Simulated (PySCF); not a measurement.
A series of related molecules.

All values: PBE0/pcSseg-1 (PySCF) at GFN2-xTB geometries, gas phase, one conformer each.

(1) Rank by the lowest Hirshfeld charge on any atom, highest value first.
A. `C#C[SiH2]S[Si@H](C)CCC`
B. `C#C[SiH2]S[Si@@H](C)CC=O`
C. `C#C[SiH2]S[Si@H](C)CC(=O)O`

(2) Rank by dipole moment, lowest first.
A. `[CH:1]#[C:2][SiH2:3][S:4][Si@H:5]([CH3:6])[CH2:7][C:8](=[O:9])[OH:10]` with C2–Si3–S4–Si5 -75°, Si3–S4–Si5–C6 176°, S4–Si5–C7–C8 -174°, Si5–C7–C8–O9 -86°, C7–C8–O10–H -177°
B. `[CH:1]#[C:2][SiH2:3][S:4][SiH:5]([CH3:6])[CH3:7]` with C2–Si3–S4–Si5 -72°, Si3–S4–Si5–C6 51°
C. `[CH:1]#[C:2][SiH2:3][S:4][Si@H:5]([CH3:6])[CH2:7][CH3:8]` with C2–Si3–S4–Si5 38°, Si3–S4–Si5–C6 166°, S4–Si5–C7–C8 60°
D. `[CH:1]#[C:2][SiH2:3][S:4][Si@@H:5]([CH3:6])[CH2:7][CH:8]=[O:9]` with C2–Si3–S4–Si5 155°, Si3–S4–Si5–C6 53°, S4–Si5–C7–C8 69°, Si5–C7–C8–O9 92°

Results:

(1) A (-0.215 e), B (-0.237 e), C (-0.279 e).

(2) A (1.92 D), C (2.17 D), B (2.37 D), D (3.72 D).

All values together:

```tsv
SMILES	change	formula	μ (D)	HOMO (eV)	LUMO (eV)	lowest IAO charge (e)	highest IAO charge (e)	lowest Hirshfeld charge (e)	highest Hirshfeld charge (e)
C#C[SiH2]S[SiH](C)C	parent	C4H10SSi2	2.37	-7.19	-0.52	-0.724 (C)	+0.858 (Si)	-0.216 (C)	+0.362 (Si)
C#C[SiH2]S[Si@@H](C)CC=O	H on C replaced by CHO	C5H10OSSi2	3.72	-7.28	-0.85	-0.721 (C)	+0.863 (Si)	-0.237 (O)	+0.361 (Si)
C#C[SiH2]S[Si@H](C)CC=C	H on C replaced by vinyl	C6H12SSi2	1.88	-7.21	-0.59	-0.720 (C)	+0.857 (Si)	-0.218 (C)	+0.351 (Si)
C#C[SiH2]S[Si@H](C)CC	H on C replaced by CH3	C5H12SSi2	2.17	-7.14	-0.54	-0.715 (C)	+0.851 (Si)	-0.211 (C)	+0.350 (Si)
C#C[SiH2]S[Si@@H](C)CO[SiH3]	H on C replaced by OSiH3	C4H12OSSi3	2.51	-7.10	-0.35	-0.722 (C)	+0.872 (Si)	-0.211 (C)	+0.386 (Si)
C#C[SiH2]S[Si@H](C)CC(=O)O	H on C replaced by COOH	C5H10O2SSi2	1.92	-7.42	-0.76	-0.717 (C)	+0.867 (Si)	-0.279 (O)	+0.356 (Si)
C#C[SiH2]S[Si@H](C)CCC	H on C replaced by C2H5	C6H14SSi2	2.05	-7.12	-0.53	-0.723 (C)	+0.851 (Si)	-0.215 (C)	+0.350 (Si)
```

Conformers: `[CH:1]#[C:2][SiH2:3][S:4][SiH:5]([CH3:6])[CH3:7]` with C2–Si3–S4–Si5 -72°, Si3–S4–Si5–C6 51°; `[CH:1]#[C:2][SiH2:3][S:4][Si@@H:5]([CH3:6])[CH2:7][CH:8]=[O:9]` with C2–Si3–S4–Si5 155°, Si3–S4–Si5–C6 53°, S4–Si5–C7–C8 69°, Si5–C7–C8–O9 92°; `[CH:1]#[C:2][SiH2:3][S:4][Si@H:5]([CH3:6])[CH2:7][CH:8]=[CH2:9]` with C2–Si3–S4–Si5 75°, Si3–S4–Si5–C6 -50°, S4–Si5–C7–C8 -177°, Si5–C7–C8–C9 -102°; `[CH:1]#[C:2][SiH2:3][S:4][Si@H:5]([CH3:6])[CH2:7][CH3:8]` with C2–Si3–S4–Si5 38°, Si3–S4–Si5–C6 166°, S4–Si5–C7–C8 60°; `[CH:1]#[C:2][SiH2:3][S:4][Si@@H:5]([CH3:6])[CH2:7][O:8][SiH3:9]` with C2–Si3–S4–Si5 -164°, Si3–S4–Si5–C6 -165°, S4–Si5–C7–O8 59°, Si5–C7–O8–Si9 160°; `[CH:1]#[C:2][SiH2:3][S:4][Si@H:5]([CH3:6])[CH2:7][C:8](=[O:9])[OH:10]` with C2–Si3–S4–Si5 -75°, Si3–S4–Si5–C6 176°, S4–Si5–C7–C8 -174°, Si5–C7–C8–O9 -86°, C7–C8–O10–H -177°; `[CH:1]#[C:2][SiH2:3][S:4][Si@H:5]([CH3:6])[CH2:7][CH2:8][CH3:9]` with C2–Si3–S4–Si5 -43°, Si3–S4–Si5–C6 -44°, S4–Si5–C7–C8 64°, Si5–C7–C8–C9 -178°.

Problem. Give the shifts from the parent, `C#C[SiH2]S[SiH](C)C`.

Solution. 
| SMILES | change in μ (D) | change in HOMO (eV) | change in LUMO (eV) |
| --- | --- | --- | --- |
| C#C[SiH2]S[Si@@H](C)CC=O | +1.35 | -0.09 | -0.33 |
| C#C[SiH2]S[Si@H](C)CC=C | -0.49 | -0.02 | -0.07 |
| C#C[SiH2]S[Si@H](C)CC | -0.20 | +0.05 | -0.02 |
| C#C[SiH2]S[Si@@H](C)CO[SiH3] | +0.14 | +0.09 | +0.17 |
| C#C[SiH2]S[Si@H](C)CC(=O)O | -0.45 | -0.23 | -0.24 |
| C#C[SiH2]S[Si@H](C)CCC | -0.32 | +0.07 | -0.01 |

Run times: 7 timed runs behind this (PBE0/pcSseg-1 NMR shielding; inputs of 17 to 23 atoms) took 59 s to 2 min of wall time each (median 95 s), on one thread of Arm Neoverse N1. The hosts were shared with other jobs, which can slow a run.
